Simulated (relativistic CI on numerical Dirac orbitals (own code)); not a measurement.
**Level scheme of Ts⁷⁹⁺**

These numbers are calculated, not measured: Dirac-Coulomb-Breit CI, KLI orbitals optimised for each configuration, model QED (radiative potential, 1s self-energy scaled to tabulated hydrogen-like ionisation energies up to Z = 110 and extrapolated), unscaled Slater integrals (own radial code, finite nucleus).

Configurations in the expansion (outside the closed core [Ar] 3d10): 4s²4p⁶4d², 4s²4p⁶4d4f, 4s²4p⁵4d³, 4s²4p⁵4d²4f, 4s4p⁶4d³, 4s4p⁶4d²4f, 4s²4p⁶4f5s, 4s²4p⁶4d5s, 4s²4p⁶4d5p, 4s²4p⁶4f², 4s²4p⁵4f³, 4s4p⁶4f³, 4s²4p⁶4f5p, 4s²4p⁵4f²5p, 4s4p⁶4f²5p. Double excitations out of closed p, d and f shells are left out; levels of such configurations are missing from the list, as are those of other unlisted configurations, and high levels can miss mixing partners.

The lowest level is 4s²4p⁶4d² ³F2, with 69 % of that term; Hund's rules for 4s²4p⁶4d² give ³F with J = 2, in agreement.

| No. | Configuration | Term | J | E (10³ cm⁻¹) | % | Next component (%) |
| --- | --- | --- | --- | --- | --- | --- |
| 1 | 4s²4p⁶4d² | ³F | 2 | 0.0 | 69 | 27 ¹D |
| 2 | 4s²4p⁶4d² | ³P | 0 | 146.9 | 63 | 37 ¹S |
| 3 | 4s²4p⁶4d² | ³F | 3 | 1598.8 | 100 |  |
| 4 | 4s²4p⁶4d² | ³P | 2 | 1660.0 | 50 | 25 ¹D |
| 5 | 4s²4p⁶4d² | ¹G | 4 | 1686.0 | 77 | 22 ³F |
| 6 | 4s²4p⁶4d² | ³P | 1 | 1686.9 | 100 |  |
| 7 | 4p⁵4d³(2D) | ³D° | 2 | 2689.6 | 29 | 15 ³F° |
| 8 | 4p⁵4d³(2D) | ³P° | 1 | 2742.9 | 25 | 23 ³D° |
| 9 | 4p⁵4d³(2D) | ³P° | 0 | 2744.8 | 53 | 39 ⁵D° |
| 10 | 4p⁵4d³(2D) | ³F° | 3 | 2761.9 | 26 | 18 ³G° |
| 11 | 4s²4p⁶4d² | ³F | 4 | 3246.6 | 77 | 22 ¹G |
| 12 | 4s²4p⁶4d² | ¹D | 2 | 3300.3 | 48 | 45 ³P |
| 13 | 4s²4p⁶4d² | ¹S | 0 | 3445.6 | 63 | 37 ³P |
| 14 | 4p⁵4d³(4F) | ⁵F° | 3 | 4215.1 | 36 | 23 ³D° |
| 15 | 4p⁵4d³(2P) | ³P° | 2 | 4257.2 | 22 | 22 ⁵S° |
| 16 | 4p⁵4d³(4F) | ⁵G° | 4 | 4259.0 | 30 | 24 ³F° |
| 17 | 4p⁵4d³(4F) | ⁵D° | 1 | 4300.8 | 40 | 33 ³D° |
| 18 | 4p⁵4d³(4F) | ⁵D° | 2 | 4301.9 | 37 | 28 ³F° |
| 19 | 4p⁵4d³(2F) | ³G° | 5 | 4315.5 | 34 | 33 ³H° |
| 20 | 4p⁵4d³(2G) | ³H° | 6 | 4317.1 | 41 | 27 ³I° |
| 21 | 4p⁵4d³(4F) | ⁵D° | 0 | 4319.1 | 42 | 38 ³P° |
| 22 | 4p⁵4d³(2G) | ³F° | 4 | 4321.2 | 27 | 23 ³H° |
| 23 | 4p⁵4d³(4F) | ³G° | 3 | 4323.3 | 43 | 18 ³F° |
| 24 | 4p⁵4d³(4F) | ³G° | 4 | 4372.1 | 34 | 25 ³F° |
| 25 | 4p⁵4d³(4P) | ³D° | 2 | 4383.4 | 33 | 25 ⁵D° |
| 26 | 4p⁵4d³(2P) | ³S° | 1 | 4385.0 | 31 | 26 ³P° |
| 27 | 4p⁵4d³(2G) | ³G° | 3 | 4402.3 | 28 | 24 ³F° |
| 28 | 4p⁵4d³(2G) | ¹H° | 5 | 4433.9 | 33 | 30 ³G° |
| 29 | 4p⁵4d³(2H) | ³G° | 3 | 4451.5 | 36 | 25 4s²4p⁶4d4f ³G° |
| 30 | 4p⁵4d³(2D) | ³F° | 4 | 4498.6 | 46 | 18 ³G° |
| 31 | 4p⁵4d³(2G) | ³F° | 2 | 4501.2 | 29 | 21 4s²4p⁶4d4f ³F° |
| 32 | 4p⁵4d³(2D) | ³P° | 2 | 4532.9 | 30 | 23 ¹D° |
| 33 | 4p⁵4d³(2D) | ³D° | 3 | 4599.7 | 47 | 18 ¹F° |
| 34 | 4s²4p⁵4d³ | ³D° | 1 | 4634.8 | 24 | 19 ¹P° |
| 35 | 4s²4p⁶4d4f | ³H° | 4 | 4659.9 | 82 | 15 ¹G° |
| 36 | 4p⁵4d³(4P) | ³D° | 1 | 4674.3 | 43 | 17 ⁵F° |
| 37 | 4s²4p⁶4d4f | ³F° | 2 | 4903.4 | 32 | 25 4s²4p⁵4d³ ³F° |
| 38 | 4s²4p⁶4d4f | ³G° | 3 | 5080.3 | 46 | 20 4s²4p⁵4d³ ³G° |
| 39 | 4s²4p⁶4d4f | ³D° | 1 | 5147.9 | 25 | 21 ¹P° |
| 40 | 4s²4p⁶4d4f | ³G° | 4 | 5240.3 | 40 | 27 ¹G° |
| 41 | 4s²4p⁶4d4f | ³F° | 3 | 5284.8 | 45 | 34 ³D° |
| 42 | 4s²4p⁶4d4f | ³H° | 5 | 5315.4 | 58 | 27 ¹H° |
| 43 | 4s²4p⁶4d4f | ³P° | 2 | 5344.1 | 51 | 31 ³D° |
| 44 | 4p⁵4d³(4F) | ⁵F° | 4 | 5819.6 | 31 | 26 ⁵D° |
| 45 | 4p⁵4d³(4F) | ⁵G° | 5 | 5861.9 | 50 | 19 ⁵F° |
| 46 | 4p⁵4d³(2D) | ³D° | 2 | 5867.3 | 32 | 28 ³F° |
| 47 | 4p⁵4d³(4F) | ⁵G° | 6 | 5892.1 | 46 | 23 ³I° |
| 48 | 4p⁵4d³(2D) | ³P° | 1 | 5935.5 | 60 | 20 ⁵D° |
| 49 | 4p⁵4d³(2H) | ³I° | 7 | 5935.9 | 100 |  |
| 50 | 4p⁵4d³(4F) | ³G° | 4 | 5937.8 | 28 | 26 ³F° |
| 51 | 4p⁵4d³(2H) | ³G° | 3 | 5940.9 | 24 | 24 ¹F° |
| 52 | 4p⁵4d³(4F) | ³G° | 5 | 5946.9 | 38 | 31 ³H° |
| 53 | 4p⁵4d³(2P) | ³D° | 2 | 5956.7 | 31 | 17 ⁵P° |
| 54 | 4p⁵4d³(2D) | ³D° | 3 | 5983.1 | 37 | 27 ⁵D° |
| 55 | 4p⁵4d³(2F) | ³F° | 4 | 6004.8 | 36 | 18 ³G° |
| 56 | 4p⁵4d³(2F) | ³F° | 3 | 6017.1 | 39 | 28 ³D° |
| 57 | 4p⁵4d³(2F) | ¹G° | 4 | 6019.6 | 30 | 26 ³G° |
| 58 | 4p⁵4d³(2F) | ³G° | 5 | 6020.4 | 59 | 19 ¹H° |
| 59 | 4p⁵4d³(2H) | ³H° | 6 | 6021.3 | 69 | 24 ¹I° |
| 60 | 4p⁵4d³(4P) | ³D° | 1 | 6026.9 | 55 | 16 ¹P° |
| 61 | 4p⁵4d³(2D) | ³P° | 0 | 6041.3 | 76 | 21 ⁵D° |
| 62 | 4p⁵4d³(2F) | ³F° | 2 | 6070.6 | 42 | 40 ¹D° |
| 63 | 4p⁵4d³(2D) | ³F° | 4 | 6110.9 | 37 | 34 ³G° |
| 64 | 4s²4p⁶4d4f | ³F° | 3 | 6127.2 | 20 | 18 4s²4p⁵4d³ ³G° |
| 65 | 4p⁵4d³(2F) | ³D° | 2 | 6139.1 | 23 | 20 4s²4p⁶4d4f ³D° |
| 66 | 4p⁵4d³(2H) | ¹H° | 5 | 6154.9 | 34 | 34 ³G° |
| 67 | 4p⁵4d³(4F) | ³F° | 3 | 6172.2 | 37 | 19 ³G° |
| 68 | 4p⁵4d³(2D) | ³D° | 1 | 6196.9 | 38 | 37 ³P° |
| 69 | 4p⁵4d³(2F) | ³D° | 1 | 6201.4 | 29 | 22 4s²4p⁶4d4f ³P° |
| 70 | 4p⁵4d³(2D) | ³P° | 0 | 6203.3 | 52 | 36 4s²4p⁶4d4f ³P° |

Energies count from the lowest computed level; ° marks odd parity. Percentages are summed over parent terms; the parents shown are those of the largest component, closed shells are left out there.

The mean weight of the leading LS term, summed over parents, in these 70 levels is 44 %, and that of the leading jj configuration (from the same eigenvectors) 92 %, so jj coupling describes them better and the LS labels are nominal.

At this charge energies of transitions that change n are usually good to better than 1 %, and those within a shell (Δn = 0) to a few per cent.

LS names give the leading component of a level, which can be under half, so a name can repeat, a term be missing and a line seem to break the LS rules.

Time and hardware: the run behind this took 2.1 s on one thread of AMD EPYC 7R43 (Zen 3). The host was shared, so the time is rough.
